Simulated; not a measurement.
Reactions of `[SiH3]CCS`.

Program: an electronic-structure code. Geometries: PBE0-D4/def2-TZVP. ΔE: electronic, gas phase. CBS: MP2 limit from def2 TZ/QZ plus the TZ coupled-cluster correction, frozen cores. This one scheme is used for every species. Triplets are unrestricted, without spin–orbit coupling. Each species was taken in one conformer, which may not be the lowest.

(1) Order these by ΔE at CCSD(T)/CBS, lowest first. (Estimate.)
A. `[SiH3]CCS` + `CB(O)F` → `CB(F)O[SiH3]` + `CCS`
B. `[SiH3]CCS` → `[CH2]` (triplet) + `[SiH3]CS`
C. `[SiH3]CCS` → `C[SiH2]CS`
D. `[SiH3]CCS` + `BS` → `BSCS` + `C[SiH3]`
E. `[SiH3]CCS` + `N[Si](O)([SiH3])Cl` → `N[Si]([SiH3])(Cl)O[SiH3]` + `CCS`
F. `[SiH3]CCS` + `OBS` → `OBS[SiH3]` + `CCS`
G. `[SiH3]CCS` + `O[SiH3]` → `[SiH3]OCCS` + SiH₄

Largest T1 diagnostic: 0.015, for `BS`.

Answers

(1) E (-115.7 kJ/mol), A (-93.9 kJ/mol), F (-60.3 kJ/mol), C (-45.4 kJ/mol), D (-0.1 kJ/mol), G (+72.3 kJ/mol), B (+435.2 kJ/mol).

Wall times of runs on species here: PBE0-D4/def2-TZVP vibrational analysis (16 runs), 1.9 s to 4.7 min each. They ran on 2 to 4 threads of various AMD EPYC, Arm Neoverse and Intel Xeon processors (where recorded). Some shared hosts; development build.
